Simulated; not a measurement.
Reactions of C4H8Si, SMILES `C#CC[SiH2]C`.

Program: an electronic-structure code. Geometries: PBE0-D4/def2-TZVP. ΔE: electronic, gas phase. CCSD(T)/CBS adds triple-zeta CCSD(T) − MP2 to the extrapolated MP2 energy (def2 sets, frozen cores). This one scheme is used for every species. For Ge outer-core shells are correlated without core-valence functions, which leaves a few kJ/mol of doubt a bond. Scalar relativity is left out up to krypton. One conformer a species, not always the lowest.

Order these by ΔE at CCSD(T)/CBS, lowest first. (An estimate is asked.)
A. `C#CC[SiH2]C` + `[SH][Ge][Cl]` → `C[S][Ge][Cl]` + `C#CC[SiH3]`
B. `C#CC[SiH2]C` + `BCB` → `BCBCC#C` + `C[SiH3]`
C. `C#CC[SiH2]C` + `OC(F)(F)F` → `C[SiH2]OC(F)(F)F` + `C#CC`

C (-23.1 kcal/mol), B (-1.7 kcal/mol), A (+12.6 kcal/mol).

Largest T1 diagnostic: 0.016, for `BCBCC#C`.

Wall times of runs on species here: PBE0-D4/def2-TZVP vibrational analysis (8 runs), 18 s to 4.3 min each. They ran on 2 to 4 threads of various AMD EPYC and Arm Neoverse processors (where recorded). Some shared hosts; development build.
